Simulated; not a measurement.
Gas-phase electronic energies from the program, PBE0-D4/def2-TZVP geometries. CCSD(T)/CBS adds triple-zeta CCSD(T) − MP2 to the extrapolated MP2 energy (def2 sets, frozen cores). Functionals use def2-TZVPP. For Ga outer-core shells are correlated without core-valence functions, which leaves a few kJ/mol of doubt a bond. Scalar relativity is left out up to krypton. One conformer a species, not always the lowest. Close contacts that the SMILES don't draw, and that count in the energies: Ga···O 2.21 Å in `OB[NH][GaH2]`.

Reaction (ligand exchange at a B–N bond): `OB[NH][GaH2]` + `NCS` → `OBNCS` + `[NH2][GaH2]`

CCSD(T)/CBS gives -0.23 eV.

(1) Another level gave -0.26 eV. Which?
A. ωB97M-V/def2-TZVPP
B. CCSD/def2-TZVPP
C. PBE-D4/def2-TZVPP
D. PBE0-D4/def2-TZVPP

Largest T1 diagnostic among the species: 0.014.

Answers

(1) D. PBE0-D4 -0.26, PBE-D4 -0.34, ωB97M-V -0.22, CCSD/def2-TZVPP -0.17 eV.

From PBE to PBE0 (25 % exact exchange), in def2-TZVPP and without D4, ΔE moves by +0.07 eV. In def2-TZVPP, CCSD(T) changes the Hartree–Fock value by −0.05 eV (the triples alone add −0.02 eV) and MP2 changes it by −0.07 eV.

CCSD(T)/CBS has its own doubt, a few kJ/mol and more with outer-core shells, so smaller differences from it don't rank the levels.

Wall times of runs on species here (6 to 11 atoms): PBE-D4/def2-TZVPP single point (4 runs), 0.4 to 3.4 s each; CCSD(T)/def2-TZVPP single point (4 runs), 2.7 s to 2.2 min each. They ran on 2 to 4 threads of AMD EPYC 9R45 or Arm Neoverse V2. The hosts were shared with other jobs. The program was a development build.
